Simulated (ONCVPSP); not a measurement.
# Ag (Z = 47): ONCV pseudisation with PBE, scalar-relativistic reference atom.

| Property | Result |
| --- | --- |
| Element | silver (Ag) |
| Generator | ONCVPSP 4.0.1 |
| Type | optimised norm-conserving Vanderbilt (ONCV) |
| Functional | PBE |
| Relativity | scalar-relativistic |
| Frozen core | [Ar] 3d10 4s2 |
| Valence charge | 17 |
| Reference configuration | 4p6 4d10 5s1 |
| Partial waves | 5s: rc 2.30 bohr, ncon 4, nbas 8, qcut 3.2 1/bohr, 2 projectors, debl 1.6 Ha; 4p: rc 0.95 bohr, ncon 4, nbas 8, qcut 8.7 1/bohr, 1 projector; 4d: rc 1.45 bohr, ncon 3, nbas 8, qcut 10.2 1/bohr, 3 projectors, debl 3.2 Ha |
| Local potential | polynomial inside 0.90 bohr (lpopt 4, dvloc0 4 Ha) |
| Core correction | polynomial model core, fcfact 0.75 |

Task: Is a potential produced?

Result: No. ONCVPSP 4.0.1 stopped with "ERROR pspot: first pseudo wave function has node, program will stop": the optimised pseudo-wave of the first projector has a node, so the radial equation cannot be inverted for a potential. It happened in the s channel.

The ONCVPSP run behind this lasted 0.3 s of wall time on one thread (processor not recorded).
